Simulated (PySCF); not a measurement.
Magnetic shielding above rings: a mixed set.

Definitions: NICS(0) = −σiso at the ring centroid; NICS(1) = −σiso and NICS(1)zz = −σzz at ±1 Å along the ring normal z. Level: GIAO PBE0/pcSseg-1 (PySCF, non-relativistic, gas phase) on the GFN2-xTB geometries, one conformer each. Atom numbers follow the mapped SMILES.

Task: Order these rings by mean NICS(1)zz, lowest (most negative) first (ppm).
A. ring C2–C3–C4 in `[CH3:1][C:2]1=[CH:3][C@H:4]1[C:5]([F:6])([F:7])[F:8]`
B. ring C3–C4–C5–P6–C7–N8 in `[CH3:1][O:2][c:3]1[cH:4][cH:5][p:6][cH:7][n:8]1`
C. ring P3–O5–C6–C7–C8–O9 in `[CH3:1][O:2][P:3]1(=[O:4])[O:5][CH2:6][CH2:7][CH2:8][O:9]1`
D. ring C3–C4–C5–C6–C7–C10 in `[N:1]#[C:2][c:3]1[cH:4][cH:5][cH:6][c:7]([C:8]#[N:9])[c:10]1[C:11]#[N:12]`

Result: D (-25.6), B (-23.6), A (-18.8), C (2.5).

```tsv
SMILES	ring	NICS(0)	NICS(1)	NICS(1)zz	HOMA	rms pucker (Å)	ring atoms with four or more neighbours
N#Cc1cccc(C#N)c1C#N	6-membered carbocycle; formal bonds all aromatic	-9.3	-11.1	-25.6	0.98	0.00	0
COc1ccpcn1	6-membered ring with N and P; formal bonds all aromatic	-6.7	-9.9	-23.6	0.89	0.00	0
CC1=C[C@H]1C(F)(F)F	3-membered carbocycle; formal bonds 1 double, 2 single	-33.1	-8.8	-18.8	–	0.00	1
COP1(=O)OCCCO1	6-membered ring with 2 O and P; formal bonds all single	-2.8	-1.6	2.5	–	0.22	4
```

NICS(0) gives another order. The isotropic NICS(1) gives the same order. HOMA uses Krygowski's 1993 parameters; it is left out where a ring has a four-coordinate atom, a triple bond, no multiple bond or a kind of bond without parameters. NICS(1) and NICS(1)zz are means over the two faces.

Run times: 4 timed runs behind this (PBE0/pcSseg-1 NMR shielding; inputs of 13 to 18 atoms) needed 22 to 49 s of wall time each, on one thread of Arm Neoverse N1 or Arm Neoverse V1 (where recorded). Some hosts were shared, so the times are rough.
